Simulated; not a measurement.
Results of a calculation; reference values are marked as such.
Fractional charge and spin in the 7s shell of neptunium: the spin-up occupation runs from 0 to 1 and the spin-down occupation from 0 to 1; the fullest corner is Np, [Rn] 5f(up 2, down 2) 6d(up 0.5, down 0.5) 7s(up 1, down 1). Code: a radial shooting solver on a logarithmic mesh with Libxc functionals. Model: scalar-relativistic Kohn-Sham, PBE, spin-polarised, spherical densities, finite nucleus; Fermi nuclear charge, rms radius of each element as measured or else 0.836 A^(1/3) + 0.57 fm. Energy (eV) minus the two flat planes that join the four corners (they meet along the diagonal where the two added fractions sum to one electron); zero is where a piecewise linear energy would lie.

down \ up,0,0.25,0.5,0.75,1
0,0.000,-0.510,-0.675,-0.503,0.000
0.25,-0.510,-0.632,-0.419,0.123,-0.454
0.5,-0.675,-0.419,0.164,-0.374,-0.599
0.75,-0.503,0.123,-0.374,-0.560,-0.445
1,0.000,-0.454,-0.599,-0.445,0.000

Corners above the fullest one (they belong to Np+ and the next ion): (up 1, down 0) 6.643 eV, (up 0, down 1) 6.643 eV, (up 0, down 0) 19.046 eV. With half an added electron in each spin the energy lies 0.164 eV from the planes, and with half an added electron in spin up alone -0.675 eV. The planes are only a guide here: the flat-plane condition holds for ground states with one frontier orbital, while this shell lies below other occupied shells, so the corners above the fullest one are inner-hole states and not the ground states of those ions.

Run times: 15 timed runs behind this took 0.35 to 3.6 s of wall time each (median 0.37 s), on one thread (processor not recorded).
